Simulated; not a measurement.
All-electron atom: U3+ in [Rn] 5f2 7p1 (not the ground configuration).

All-electron calculation, Dirac Kohn-Sham, PBE, spin-unpolarised, spherical densities, finite nucleus; open shells are shared between the two j in proportion to 2j + 1; Fermi nuclear charge, rms radius 5.8571 fm. Program: a radial shooting solver on a logarithmic mesh with Libxc functionals.

Energy parts (hartree):
| part | energy |
|---|---|
| total | -28063.0809 |
| kinetic | 34314.5298 |
| electron-nucleus | -72270.8277 |
| Hartree | 10370.5548 |
| exchange-correlation | -477.3379 |

Orbitals (lengths in bohr, moments of r in powers of bohr; r(max) is where P^2 peaks; r(90%) holds 90 % of the orbital's charge):
1s1/2: occ. 2; eigenvalue (hartree) -4251.020; <r^2> 0.0002621; <r> 0.01366; r(max) 0.008131; r(90%) 0.0253; small-component weight 1.27e-01
2s1/2: occ. 2; eigenvalue (hartree) -794.9239; <r^2> 0.003861; <r> 0.05656; r(max) 0.04858; r(90%) 0.0895; small-component weight 3.00e-02
2p1/2: occ. 2; eigenvalue (hartree) -767.3902; <r^2> 0.002657; <r> 0.04577; r(max) 0.03464; r(90%) 0.0775; small-component weight 3.02e-02
2p3/2: occ. 4; eigenvalue (hartree) -626.7649; <r^2> 0.003822; <r> 0.05599; r(max) 0.04357; r(90%) 0.0910; small-component weight 2.55e-02
3s1/2: occ. 2; eigenvalue (hartree) -201.5246; <r^2> 0.02497; <r> 0.1472; r(max) 0.1371; r(90%) 0.217; small-component weight 1.03e-02
3p1/2: occ. 2; eigenvalue (hartree) -188.8179; <r^2> 0.02241; <r> 0.1382; r(max) 0.1268; r(90%) 0.209; small-component weight 1.03e-02
3p3/2: occ. 4; eigenvalue (hartree) -156.4195; <r^2> 0.02853; <r> 0.1566; r(max) 0.1446; r(90%) 0.235; small-component weight 8.89e-03
3d3/2: occ. 4; eigenvalue (hartree) -135.9851; <r^2> 0.02141; <r> 0.1351; r(max) 0.1112; r(90%) 0.210; small-component weight 8.79e-03
3d5/2: occ. 6; eigenvalue (hartree) -129.4094; <r^2> 0.02304; <r> 0.1405; r(max) 0.1159; r(90%) 0.217; small-component weight 8.44e-03
4s1/2: occ. 2; eigenvalue (hartree) -52.19129; <r^2> 0.1158; <r> 0.3201; r(max) 0.3051; r(90%) 0.459; small-component weight 3.73e-03
4p1/2: occ. 2; eigenvalue (hartree) -46.42967; <r^2> 0.1155; <r> 0.3183; r(max) 0.3009; r(90%) 0.462; small-component weight 3.64e-03
4p3/2: occ. 4; eigenvalue (hartree) -37.98326; <r^2> 0.1430; <r> 0.3548; r(max) 0.3354; r(90%) 0.513; small-component weight 3.11e-03
4d3/2: occ. 4; eigenvalue (hartree) -28.72381; <r^2> 0.1425; <r> 0.3516; r(max) 0.3232; r(90%) 0.521; small-component weight 2.90e-03
4d5/2: occ. 6; eigenvalue (hartree) -27.16965; <r^2> 0.1513; <r> 0.3626; r(max) 0.3331; r(90%) 0.536; small-component weight 2.77e-03
4f5/2: occ. 6; eigenvalue (hartree) -15.00534; <r^2> 0.1452; <r> 0.3520; r(max) 0.2834; r(90%) 0.546; small-component weight 2.43e-03
4f7/2: occ. 8; eigenvalue (hartree) -14.60044; <r^2> 0.1496; <r> 0.3574; r(max) 0.2878; r(90%) 0.554; small-component weight 2.38e-03
5s1/2: occ. 2; eigenvalue (hartree) -12.46615; <r^2> 0.4985; <r> 0.6678; r(max) 0.6345; r(90%) 0.943; small-component weight 1.20e-03
5p1/2: occ. 2; eigenvalue (hartree) -10.22377; <r^2> 0.5415; <r> 0.6944; r(max) 0.6527; r(90%) 0.988; small-component weight 1.11e-03
5p3/2: occ. 4; eigenvalue (hartree) -8.22344; <r^2> 0.6703; <r> 0.7729; r(max) 0.7243; r(90%) 1.10; small-component weight 9.27e-04
5d3/2: occ. 4; eigenvalue (hartree) -4.91891; <r^2> 0.8493; <r> 0.8650; r(max) 0.7829; r(90%) 1.26; small-component weight 7.37e-04
5d5/2: occ. 6; eigenvalue (hartree) -4.62046; <r^2> 0.9042; <r> 0.8926; r(max) 0.8063; r(90%) 1.30; small-component weight 6.97e-04
6s1/2: occ. 2; eigenvalue (hartree) -2.80194; <r^2> 2.337; <r> 1.449; r(max) 1.343; r(90%) 2.05; small-component weight 3.04e-04
6p1/2: occ. 2; eigenvalue (hartree) -2.13103; <r^2> 2.853; <r> 1.598; r(max) 1.457; r(90%) 2.28; small-component weight 2.50e-04
6p3/2: occ. 4; eigenvalue (hartree) -1.77146; <r^2> 3.601; <r> 1.795; r(max) 1.633; r(90%) 2.56; small-component weight 2.00e-04
5f5/2: occ. 0.857143; eigenvalue (hartree) -1.19729; <r^2> 2.099; <r> 1.326; r(max) 1.033; r(90%) 2.09; small-component weight 3.34e-04
5f7/2: occ. 1.14286; eigenvalue (hartree) -1.16182; <r^2> 2.188; <r> 1.353; r(max) 1.052; r(90%) 2.13; small-component weight 3.21e-04
7p1/2: occ. 0.333333; eigenvalue (hartree) -0.71795; <r^2> 14.65; <r> 3.636; r(max) 3.403; r(90%) 5.11; small-component weight 5.57e-05
7p3/2: occ. 0.666667; eigenvalue (hartree) -0.64814; <r^2> 17.56; <r> 3.983; r(max) 3.770; r(90%) 5.57; small-component weight 4.78e-05

The highest occupied level is 7p3/2 at -17.637 eV. The density falls to 0.001 e/bohr^3 at r = 4.60 bohr.

Run time: the run behind this took 0.22 s of wall time on one thread (processor not recorded).
